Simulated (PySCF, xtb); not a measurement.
C3H8BFO. Atoms are numbered in the order given.

```xyz
14

C      2.4509     0.2521     0.1291
O      1.2414    -0.4199     0.3548
B      0.0193     0.0321    -0.0151
C     -0.2394     1.3926    -0.7616
C     -1.1608    -0.9532     0.3745
F     -2.4061    -0.4843     0.0053
H      2.3137     1.2006    -0.4132
H      3.1234    -0.3942    -0.4562
H      2.9371     0.4653     1.0940
H      0.2755     1.4196    -1.7373
H     -1.3132     1.5414    -0.9371
H      0.1398     2.2525    -0.1837
H     -0.9971    -1.9415    -0.0965
H     -1.1564    -1.1350     1.4664
```

Geometry optimised at PBE0-D3(BJ)/def2-SVP. The geometry has at least one imaginary mode, so it is a saddle point at that level. This is a generated structure with no PubChem entry under its InChIKey; it may be hypothetical. Other conformers were not sampled.

Calculation: C-PCM-M06-2X/def2-SVP in PySCF 2.14.0.

The values are the electrostatic part of the solvation free energy, E(continuum) − E(gas) at the gas-phase geometry, in a cavity of scaled van der Waals radii (PySCF's table); cavitation and dispersion terms are not included. In vacuum the orbital gap is 10.77 eV. The dipole moment in vacuum is 2.84 D.

Computed values in water (ε = 78.36), ethylethanoate (ε = 5.99), 1-octanol (ε = 9.86):
```json
[
 {"solvent": "water", "ε": "78.36", "ΔG(elec) (kcal/mol)": "-3.8", "dipole (D)": "3.37", "gap (eV)": "10.87"},
 {"solvent": "ethylethanoate", "ε": "5.99", "ΔG(elec) (kcal/mol)": "-3.1", "dipole (D)": "3.27", "gap (eV)": "10.85"},
 {"solvent": "1-octanol", "ε": "9.86", "ΔG(elec) (kcal/mol)": "-3.4", "dipole (D)": "3.31", "gap (eV)": "10.86"}
]
```

For comparison, GFN2-xTB/ALPB(water) (xtb, at the GFN2-xTB geometry, all terms of that model) gives -3.3 kcal/mol.
